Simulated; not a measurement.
The lowest singlet and triplet of C5H5 (SMILES C1=C[CH+]C=C1); geometries from B3LYP-D3(BJ)/def2-TZVP, each state relaxed from the structure named, with no frequency check.
Singlet (charge 1, multiplicity 1):
```xyz
10

C     -0.573    -1.056     0.195
C     -1.240     0.071    -0.098
C     -0.241     1.103    -0.259
C      1.095     0.591    -0.057
C      0.960    -0.715     0.221
H     -0.973    -2.042     0.385
H     -2.303     0.212    -0.200
H     -0.467     2.137    -0.502
H      2.001     1.171    -0.125
H      1.734    -1.439     0.433
```

```
level                                     gap E(singlet) − E(triplet), vertical, at the singlet's geometry (eV)  cost
----------------------------------------  ---------------------------------------------------------------------  ----
R-HF/cc-pVDZ                                                                                              0.123     -
U-HF/cc-pVDZ (spin-contaminated)                                                                         -0.441     -
R-HF/cc-pVTZ                                                                                              0.144     -
U-HF/cc-pVTZ (spin-contaminated)                                                                         -0.433     -
R-SVWN5/def2-TZVPP                                                                                       -0.333  ×0.7
U-SVWN5/def2-TZVPP (spin-contaminated)                                                                   -0.348    ×2
R-PBE/def2-TZVPP                                                                                         -0.184    ×1
U-PBE/def2-TZVPP (spin-contaminated)                                                                     -0.248    ×3
R-r2SCAN/def2-TZVPP                                                                                       0.068    ×2
U-r2SCAN/def2-TZVPP (spin-contaminated)                                                                  -0.162    ×6
R-B3LYP/def2-TZVPP                                                                                       -0.186    ×1
R-PBE0/def2-TZVPP                                                                                        -0.097    ×1
U-PBE0/def2-TZVPP (spin-contaminated)                                                                    -0.234    ×3
R-BHLYP/def2-TZVPP                                                                                       -0.107    ×1
U-BHLYP/def2-TZVPP (spin-contaminated)                                                                   -0.284    ×4
R-wB97X-V/def2-TZVPP                                                                                     -0.302    ×2
U-wB97X-V/def2-TZVPP (spin-contaminated)                                                                 -0.388    ×8
R-wB97M-V/def2-TZVPP                                                                                     -0.350    ×3
U-wB97M-V/def2-TZVPP (spin-contaminated)                                                                 -0.401    ×9
R-B2PLYP/def2-TZVPP                                                                                      -0.239    ×2
R-MP2/cc-pVDZ                                                                                            -0.249     -
R-MP2/cc-pVTZ                                                                                            -0.275     -
U-MP2/cc-pVTZ (spin-contaminated)                                                                         0.211     -
R-SCS-MP2/cc-pVDZ                                                                                        -0.374     -
U-SCS-MP2/cc-pVDZ (spin-contaminated)                                                                     0.139     -
R-SCS-MP2/cc-pVTZ                                                                                        -0.413     -
U-SCS-MP2/cc-pVTZ (spin-contaminated)                                                                     0.156     -
U-CCSD/cc-pVDZ (spin-contaminated)                                                                       -0.331     -
R-CCSD/cc-pVTZ                                                                                           -0.322     -
U-CCSD/cc-pVTZ (spin-contaminated)                                                                       -0.328     -
R-CCSD(T)/cc-pVDZ                                                                                        -0.374    ×2
U-CCSD(T)/cc-pVDZ (spin-contaminated)                                                                    -0.291    ×3
R-CCSD(T)/cc-pVTZ                                                                                        -0.381  ×10*
U-CCSD(T)/cc-pVTZ (spin-contaminated)                                                                    -0.293   ×40
SA-CASSCF(4,5)/cc-pVDZ                                                                                   -0.482     -
SA-CASSCF(4,5)/cc-pVTZ                                                                                   -0.491     -
SC-NEVPT2 on SA-CASSCF(4,5)/cc-pVTZ                                                                      -0.359     -
FIC-NEVPT4(SD) on SA-CASSCF(4,5)/cc-pVDZ                                                                 -0.402     -
FIC-MRCISD+Q on SA-CASSCF(4,5)/cc-pVDZ                                                                   -0.419     -
FIC-MRCISD+Q on SA-CASSCF(4,5)/cc-pVTZ                                                                   -0.433     -
```

The rows run from -0.491 (SA-CASSCF(4,5)/cc-pVTZ) to 0.211 eV (U-MP2/cc-pVTZ (spin-contaminated)). In cc-pVTZ the value moves R-HF 0.144, R-MP2 -0.275, R-CCSD -0.322, R-CCSD(T) -0.381, a shift of -0.524 from R-HF to R-CCSD(T). From cc-pVDZ (spin-contaminated) to cc-pVTZ (spin-contaminated) U-CCSD(T) changes by -0.002. The 9 R-functionals in def2-TZVPP without D3 or D4 span 0.418, from R-wB97M-V to R-r2SCAN.

A positive gap puts the triplet lower; no zero-point energy. R- takes a restricted singlet. U- takes an unrestricted singlet (broken symmetry where lower, unprojected). The triplet is unrestricted in single-reference levels. Active spaces average the two states.

Frozen-core correlation.

Doubts at one or more of the structures used: a restricted determinant that unrestricted orbitals would lower (R-HF/cc-pVDZ, R-HF/cc-pVTZ, R-SVWN5/def2-TZVPP, R-PBE/def2-TZVPP, R-r2SCAN/def2-TZVPP, R-B3LYP/def2-TZVPP, R-PBE0/def2-TZVPP, R-BHLYP/def2-TZVPP, R-wB97X-V/def2-TZVPP, R-wB97M-V/def2-TZVPP, R-B2PLYP/def2-TZVPP, R-MP2/cc-pVDZ, R-MP2/cc-pVTZ, R-SCS-MP2/cc-pVDZ, R-SCS-MP2/cc-pVTZ, R-CCSD/cc-pVTZ, R-CCSD(T)/cc-pVDZ, R-CCSD(T)/cc-pVTZ); T1 above 0.05 (U-CCSD/cc-pVDZ (spin-contaminated), U-CCSD/cc-pVTZ (spin-contaminated), U-CCSD(T)/cc-pVDZ (spin-contaminated), U-CCSD(T)/cc-pVTZ (spin-contaminated)).

The values were computed with an electronic-structure code. Each number belongs to the level named beside it.

Costs are rough ratios of core time to R-PBE/def2-TZVPP (about 18 s over the structures, on one shared machine); a dash marks a level with no comparable run of its own. A star marks coupled-cluster runs past 200 virtual orbitals, where the program's memory plan changes under this machine's limit, so their costs aren't comparable with smaller runs.
